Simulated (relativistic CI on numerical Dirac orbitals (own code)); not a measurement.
**Slater and spin-orbit integrals, Mc42+**

Computed by Dirac-Coulomb-Breit CI, orbitals from a KLI potential per configuration, a model potential for QED, unscaled Slater integrals (own radial code, finite nucleus).

Slater integrals F^k, G^k are unscaled and averaged over j, outside the closed core [Kr] 4d10 4f14; ζ comes from projecting the Hamiltonian with its Breit term on Σ l·s of the shell.

- 5s²5p⁶5d⁵: F^2(5d,5d) = 206610, F^4(5d,5d) = 143320, ζ(5d) = 150350 cm⁻¹; <r>(5d) = 0.4984, <r^2>(5d) = 0.2798 (bohr units).
- 5s²5p⁶5d⁴5f: F^2(5d,5d) = 206600, F^4(5d,5d) = 143310, ζ(5d) = 150560, F^2(5d,5f) = 199900, F^4(5d,5f) = 137290, G^1(5d,5f) = 244630, G^3(5d,5f) = 158890, G^5(5d,5f) = 117030, ζ(5f) = 28831 cm⁻¹; <r>(5d) = 0.4983, <r^2>(5d) = 0.2798, <r>(5f) = 0.5171, <r^2>(5f) = 0.3034 (bohr units).
- 5s²5p⁵5d⁶: ζ(5p) = 1.6087e+06, F^2(5d,5d) = 206680, F^4(5d,5d) = 143370, F^2(5p,5d) = 211950, G^1(5p,5d) = 256800, G^3(5p,5d) = 164820, ζ(5d) = 150910 cm⁻¹; <r>(5p) = 0.4583, <r^2>(5p) = 0.2364, <r>(5d) = 0.4981, <r^2>(5d) = 0.2796 (bohr units).

Give the Racah parameters of the d shell in 5s²5p⁶5d⁵.

B = F²/49 − 5F⁴/441 = 2592 cm⁻¹ and C = 35F⁴/441 = 11375 cm⁻¹.

Averages of the first 10 configurations, taken without configuration mixing, which lowers the lowest level and can move excited configurations by several eV; other configurations of the list can lie among them:

| Configuration | Parity | States | Average energy above the lowest level (eV) |
| --- | --- | --- | --- |
| 5s²5p⁶5d⁵ | even | 252 | 95.1 |
| 5s²5p⁶5d⁴5f | odd | 2940 | 345.8 |
| 5s²5p⁵5d⁶ | odd | 1260 | 409.4 |
| 5s²5p⁶5d³5f6s | odd | 3360 | 663.0 |
| 5s²5p⁶5d⁴6p | odd | 1260 | 557.8 |
| 5s²5p⁶5d³6s6p | odd | 1440 | 875.3 |
| 5s²5p⁶5d³6s² | even | 120 | 731.3 |
| 5s²5p⁶5d²5f6s² | odd | 630 | 984.5 |
| 5s²5p⁶5d²6s²6p | odd | 270 | 1197.2 |
| 5p⁶5d⁷ | even | 120 | 1381.9 |

Cost: the run behind this needed 1 s (wall time) on one thread of Intel Xeon 6975P-C (Granite Rapids). The host was shared with other jobs, which can slow a run.
